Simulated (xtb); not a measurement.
H$_{8}$Al$_{2}$N$_{2}$, singlet, geometry from GFN2-xTB (such geometries of metal compounds can be far from the true shape); GFN2-xTB (xtb).

xtb was given this input:
```
$ xtb mol.xyz --gfn 2 --hess --json

# file mol.xyz
12

Al     1.39949262    -0.05426452    -0.08274767
Al    -1.40111395     0.05296653    -0.04945354
N      0.05337804     1.37265643     0.06906683
H      0.07660763     2.17480882    -0.56043430
H      0.07974619     1.76790285     1.01410143
H      2.23319363    -0.07263054     1.22511740
H      2.02818604    -0.09276494    -1.49292128
N     -0.05133783    -1.37102310     0.09728935
H     -0.08980404    -2.18537348    -0.51558383
H     -0.05442858    -1.74763430     1.05026356
H     -2.20249696     0.09720542     1.27784972
H     -2.06420809     0.06392672    -1.44427014
```

Q: What does xtb print? Leave out banner, timings and long lists.

A: 
```
   ID    Z sym.   atoms
    1   13 Al     1, 2
    2    7 N      3, 8
    3    1 H      4-7, 9-12

           -------------------------------------------------
          |                Calculation Setup                |
           -------------------------------------------------

           -------------------------------------------------
          |                 G F N 2 - x T B                 |
           -------------------------------------------------

          ...................................................
          :                      SETUP                      :
          :.................................................:
          :  # basis functions                  36          :
          :  # atomic orbitals                  34          :
          :  # shells                           18          :
          :  # electrons                        24          :
          :  max. iterations                   250          :
          :  Hamiltonian                  GFN2-xTB          :
          :  restarted?                      false          :
          :  GBSA solvation                  false          :
          :  PC potential                    false          :
          :  electronic temp.          300.0000000     K    :
          :  accuracy                    1.0000000          :
          :  -> integral cutoff          0.2500000E+02      :
          :  -> integral neglect         0.1000000E-07      :
          :  -> SCF convergence          0.1000000E-05 Eh   :
          :  -> wf. convergence          0.1000000E-03 e    :
          :  Broyden damping             0.4000000          :
          :  net charge                          0          :
          :  unpaired electrons                  0          :
          ...................................................

 iter      E             dE          RMSdq      gap      omega  full diag
   1    -12.0953896 -0.120954E+02  0.105E+01    5.08       0.0  T
   2    -12.2390337 -0.143644E+00  0.131E+01    5.80       1.0  T
   3    -12.2384866  0.547048E-03  0.131E+01    5.80       1.0  T
   4    -12.2700748 -0.315882E-01  0.212E+00    5.63       1.0  T
   5    -12.2731223 -0.304745E-02  0.112E+00    5.86       1.0  T
   6    -12.2752984 -0.217611E-02  0.346E-01    5.79       1.0  T
   7    -12.2755814 -0.283060E-03  0.104E-01    5.75       1.0  T
   8    -12.2755905 -0.908508E-05  0.397E-02    5.75       1.0  T
   9    -12.2755917 -0.114241E-05  0.151E-02    5.75       1.9  T
  10    -12.2755921 -0.464522E-06  0.215E-03    5.75      13.5  T
  11    -12.2755922 -0.238403E-07  0.674E-04    5.75      42.8  T
  12    -12.2755922 -0.114432E-08  0.159E-04    5.75     181.3  T

   *** convergence criteria satisfied after 12 iterations ***

         :::::::::::::::::::::::::::::::::::::::::::::::::::::
         ::                     SUMMARY                     ::
         :::::::::::::::::::::::::::::::::::::::::::::::::::::
         :: total energy             -12.163824694797 Eh    ::
         :: gradient norm              0.000035248260 Eh/a0 ::
         :: HOMO-LUMO gap              5.747492157448 eV    ::
         ::.................................................::
         :: SCC energy               -12.275581728973 Eh    ::
         :: -> isotropic ES            0.076683437195 Eh    ::
         :: -> anisotropic ES          0.015669278902 Eh    ::
         :: -> anisotropic XC          0.001617356788 Eh    ::
         :: -> dispersion             -0.008008025813 Eh    ::
         :: repulsion energy           0.111757034176 Eh    ::
         :: add. restraining           0.000000000000 Eh    ::
         :: total charge               0.000000000000 e     ::
         :::::::::::::::::::::::::::::::::::::::::::::::::::::

           -------------------------------------------------
          |                Numerical Hessian                |
           -------------------------------------------------
step length          :   0.00500
[...]
   9:  0.00  10:  0.00  11:  0.00  12:  0.00  13:  0.00  14:  0.00  15:  0.00  16:  0.00
  17:  0.00  18:  0.00  19:  0.00  20:  0.00  21:  0.00  22:  0.00  23:  0.00  24:  0.00
  25:  0.00  26:  0.00  27:  0.00  28:  0.00  29:  0.00  30:  0.00  31:  0.00  32:  0.00
  33:  0.00  34:  0.00  35:  0.00  36:  0.00
 output can be read by thermo (or use thermo option).
 writing <g98.out> molden fake output.
 recommended (thermochemical) frequency scaling factor: 1.0
           -------------------------------------------------
          |             Thermodynamic Functions             |
           -------------------------------------------------

c2v symmetry found (for desy threshold:  0.10E+00) used in thermo

          ...................................................
          :                      SETUP                      :
          :.................................................:
          :  # frequencies                          30      :
          :  # imaginary freq.                       0      :
          :  linear?                             false      :
          :  only rotor calc.                    false      :
          :  symmetry                              c2v      :
          :  rotational number                       2      :
          :  scaling factor                  1.0000000      :
          :  rotor cutoff                   50.0000000 cm⁻¹ :
          :  imag. cutoff                  -20.0000000 cm⁻¹ :
          :.................................................:

    mode    ω/cm⁻¹     T·S(HO)/kcal·mol⁻¹    T·S(FR)/kcal·mol⁻¹   T·S(vib)
   ------------------------------------------------------------------------
       1     46.18    -1.48312 ( 42.13%)    -1.07927 ( 57.87%)    -1.24941
       2     76.28    -1.18795 ( 84.42%)    -0.93094 ( 15.58%)    -1.14789
       3    174.83    -0.71045 ( 99.34%)    -0.68550 (  0.66%)    -0.71029
       4    263.56    -0.48838 ( 99.87%)    -0.56398 (  0.13%)    -0.48848
   ------------------------------------------------------------------------

   temp. (K)  partition function   enthalpy   heat capacity  entropy
                                   cal/mol     cal/K/mol   cal/K/mol   J/K/mol
 298.15  VIB   210.                 3906.356     25.839     22.815
         ROT  0.549E+05              888.752      2.981     24.669
         INT  0.116E+08             4795.108     28.819     47.484
         TR   0.827E+27             1481.254      4.968     39.387
         TOT                        6276.3619    33.7876    86.8714   363.4699

       T/K    H(0)-H(T)+PV         H(T)/Eh          T*S/Eh         G(T)/Eh
   ------------------------------------------------------------------------
    298.15    0.100020E-01    0.835838E-01    0.412754E-01    0.423084E-01
   ------------------------------------------------------------------------

         :::::::::::::::::::::::::::::::::::::::::::::::::::::
         ::                  THERMODYNAMIC                  ::
         :::::::::::::::::::::::::::::::::::::::::::::::::::::
         :: total free energy         -12.121516325377 Eh   ::
         ::.................................................::
         :: total energy              -12.163824694864 Eh   ::
         :: zero point energy           0.073581749248 Eh   ::
         :: G(RRHO) w/o ZPVE           -0.031273379760 Eh   ::
         :: G(RRHO) contrib.            0.042308369487 Eh   ::
         :::::::::::::::::::::::::::::::::::::::::::::::::::::

           -------------------------------------------------
          | TOTAL ENERGY              -12.163824694864 Eh   |
          | TOTAL ENTHALPY            -12.080240926254 Eh   |
          | TOTAL FREE ENERGY         -12.121516325377 Eh   |
          | GRADIENT NORM               0.000035348772 Eh/α |
          | HOMO-LUMO GAP               5.747482375095 eV   |
           -------------------------------------------------

normal termination of xtb
```
